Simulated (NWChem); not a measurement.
|  | SMILES | formula | geometry optimised at |
|---|---|---|---|
| A | [OH][Al]([OH])[F] | AlH2O2F | PBE0/def2-SVP |
| B | [OH][Ga]([OH])[F] | GaH2O2F | PBE0/def2-SVP |
| C | C(I)(=C)I | C2H2I2 | PBE0/def2-SVP |
| D | B(F)(O)O | BH2O2F | PBE0/def2-SVP |

Rank by static isotropic polarisability, lowest first, as NWChem gives it at CAM-B3LYP/def2-SVPD; def2 core potentials past Kr. Flexible species stand in one conformer each, which need not be the lowest.

D (23.5 bohr³), A (30.0 bohr³), B (33.3 bohr³), C (94.3 bohr³)
